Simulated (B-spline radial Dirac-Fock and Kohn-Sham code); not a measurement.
## Scattering functions of No

System: atomic nobelium in the configuration [Rn] 5f12 6d2 7s2 (not the ground configuration).

Calculated with a radial finite-basis atomic code, using configuration-average Dirac-Fock orbitals. f₀ is the Fourier transform of the spherical electron density, S the Waller-Hartree incoherent function, and s = sin θ/λ. The electron scattering factor follows from the Mott-Bethe formula f_e = 0.023934 Å⁻¹·(Z − f₀)/s².

```csv
s (Å⁻¹),f₀,S,f_e (Å)
0,102.000,0.000,–
0.05,100.406,2.056,15.258
0.1,96.568,5.753,13.002
0.15,91.924,9.233,10.718
0.2,87.127,12.551,8.899
0.25,82.349,15.624,7.525
0.3,77.690,18.436,6.465
0.35,73.253,21.082,5.617
0.4,69.117,23.614,4.919
0.45,65.321,26.025,4.335
0.5,61.867,28.305,3.842
0.6,55.890,32.515,3.066
0.7,50.940,36.386,2.494
0.8,46.778,39.978,2.065
0.9,43.224,43.297,1.737
1,40.145,46.376,1.480
1.1,37.435,49.251,1.277
1.2,35.009,51.932,1.113
1.4,30.764,56.646,0.870
1.6,27.086,60.475,0.700
1.8,23.875,63.612,0.577
2,21.136,66.316,0.484
2.5,16.351,72.122,0.328
3,13.746,77.050,0.235
3.5,12.054,81.069,0.176
4,10.566,84.185,0.137
5,7.896,88.509,0.090
6,6.108,91.450,0.064
```

f₀ starts at the number of electrons, 102, and has fallen to half at s ≈ 0.70 Å⁻¹. The sum of ⟨r²⟩ over the electrons is 92.25 bohr². It fixes the forward electron scattering factor, f_e(0) = (a₀/3)Σ⟨r²⟩ = 16.272 Å.
